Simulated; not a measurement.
`NBC(F)F` + `[MgH][N]([SiH3])[SiH3]` → `BC(F)F` + `[NH2][Mg][N]([SiH3])[SiH3]`  (redistribution)

Isolated molecules relaxed with PBE0-D4/def2-TZVP; ΔE leaves out vibrations. CBS: MP2 limit from def2 TZ/QZ plus the TZ coupled-cluster correction, frozen cores. DFT in def2-TZVPP. B3LYP here is the variant with VWN-RPA as its local correlation; programs differ in this. HSE06 is defined as in plane-wave codes. For Mg outer-core shells are correlated without core-valence functions, which leaves a few kJ/mol of doubt a bond. One conformer a species, not always the lowest.

`NBC(F)F`:

```xyz
9

N    -0.088   -0.233   -1.408
B    -0.637    0.091   -0.187
C     0.305    0.065    1.101
F     1.610   -0.215    0.771
F     0.306    1.290    1.713
H    -0.606   -0.238   -2.269
H     0.888   -0.464   -1.506
H    -1.792    0.374   -0.077
H     0.013   -0.671    1.861
```

`[MgH][N]([SiH3])[SiH3]`:

```xyz
11

Mg    0.165   -2.084    0.135
N     0.013   -0.166    0.010
Si    1.136    0.631   -1.001
Si   -1.231    0.567    0.923
H     0.298   -3.764    0.244
H     2.027   -0.426   -1.585
H     2.010    1.601   -0.281
H     0.507    1.362   -2.139
H    -2.240    1.287    0.095
H    -1.950   -0.534    1.647
H    -0.736    1.527    1.952
```

`BC(F)F`:

Cartesian coordinates in Å:
```
B 0.743 -0.373 0.445
C -0.496 0.255 -0.300
F -0.951 -0.490 -1.349
F -1.567 0.499 0.509
H 0.932 -0.091 1.586
H 1.515 -1.033 -0.177
H -0.176 1.231 -0.714
```

`[NH2][Mg][N]([SiH3])[SiH3]`:

Cartesian coordinates in Å:
```
N -1.681 2.157 1.752
Mg -0.710 0.911 0.739
N 0.286 -0.368 -0.299
Si -0.614 -1.602 -1.061
Si 1.977 -0.148 -0.360
H -2.684 2.197 1.848
H -1.296 2.911 2.301
H -0.263 -2.977 -0.601
H -0.511 -1.594 -2.549
H -2.056 -1.371 -0.714
H 2.291 1.066 0.466
H 2.505 0.103 -1.733
H 2.755 -1.285 0.211
```

| level | ΔE (kcal/mol) | difference from CCSD(T)/CBS |
| --- | --- | --- |
| LDA (SPW92) | 34.3 | 9.2 |
| PBE-D4 | 29.8 | 4.7 |
| revPBE-D4 | 29.5 | 4.4 |
| BLYP-D4 | 28.4 | 3.3 |
| B97M-V | 32.5 | 7.4 |
| PBE0-D4 | 28.9 | 3.8 |
| B3LYP-D4 | 28.0 | 2.9 |
| r2SCANh-D4 | 27.7 | 2.6 |
| r2SCAN0-D4 | 27.6 | 2.5 |
| HSE06-D4 | 28.9 | 3.8 |
| BHLYP-D4 | 27.2 | 2.1 |
| CAM-B3LYP-D4 | 28.3 | 3.2 |
| ωB97X-V | 27.3 | 2.2 |
| B2PLYP | 26.5 | 1.4 |
| PBE-QIDH | 27.2 | 2.1 |
| PBE | 29.2 | 4.1 |
| revPBE | 27.3 | 2.2 |
| BLYP | 27.1 | 2.0 |
| PBE0 | 28.5 | 3.4 |
| B3LYP | 27.1 | 2.0 |
| r2SCANh | 27.6 | 2.5 |
| r2SCAN0 | 27.6 | 2.5 |
| HSE06 | 28.6 | 3.5 |
| BHLYP | 26.7 | 1.6 |
| CAM-B3LYP | 27.9 | 2.8 |
| LC-ωPBE | 27.3 | 2.2 |
| RPA@PBE/def2-TZVPP | 26.8 | 1.7 |
| HF/def2-SVP | 27.6 | 2.5 |
| MP2/def2-SVP | 29.8 | 4.7 |
| CCSD/def2-SVP | 30.5 | 5.4 |
| CCSD(T)/def2-SVP | 31.2 | 6.1 |
| HF/def2-TZVPP | 24.7 | -0.4 |
| SCS-MP2/def2-TZVPP | 24.8 | -0.3 |
| CCSD/def2-TZVPP | 26.0 | 0.9 |
| CCSD(T)/def2-TZVPP | 26.7 | 1.6 |
| MP2/def2-QZVPP | 24.2 | -0.9 |
| SCS-MP2/def2-QZVPP | 23.8 | -1.3 |
| HF/CBS(def2) | 24.3 | -0.8 |
| MP2/CBS(def2) | 23.7 | -1.4 |
| CCSD/CBS(def2) | 24.4 | -0.7 |
| CCSD(T)/CBS | 25.1 | 0 |

Largest T1 diagnostic among the species: 0.013.

Leaving LDA and LC-ωPBE aside and taking each functional with its dispersion term where it has one, the values spread over 6.0 kcal/mol, from B2PLYP to B97M-V. LDA lies +5.1 kcal/mol from PBE without D4. The D4 term adds +0.9 kcal/mol with B3LYP and +0.4 kcal/mol with PBE0; it sums over pairs of atoms, weighted by their polarisabilities, and B3LYP, whose exchange is more repulsive, gets the larger term.

CCSD(T)/CBS has its own doubt, a few kJ/mol and more with outer-core shells, so smaller differences from it don't rank the levels.

Wall times of runs on species here (7 to 13 atoms): BLYP-D4/def2-TZVPP single point (4 runs), 1.9 to 14 s each on 2 to 4 threads; PBE-D4/def2-TZVPP single point (4 runs), 1.9 to 8.5 s each on 2 to 4 threads; CAM-B3LYP-D4/def2-TZVPP single point (4 runs), 2.4 to 16 s each on 2 to 4 threads; r2SCAN0-D4/def2-TZVPP single point (4 runs), 3.7 to 28 s each on 2 to 4 threads; MP2/def2-QZVPP single point (4 runs), 13 to 28 s each on 2 to 4 threads, plus one NVIDIA H100 GPU for one of the runs; PBE0-D4/def2-TZVP vibrational analysis (4 runs), 67 s to 4.4 min each on 2 to 4 threads, plus one NVIDIA H100 GPU for one of the runs. The processor was Arm Neoverse V1 (where recorded). Some hosts and some GPUs were shared, and the program was a development build.
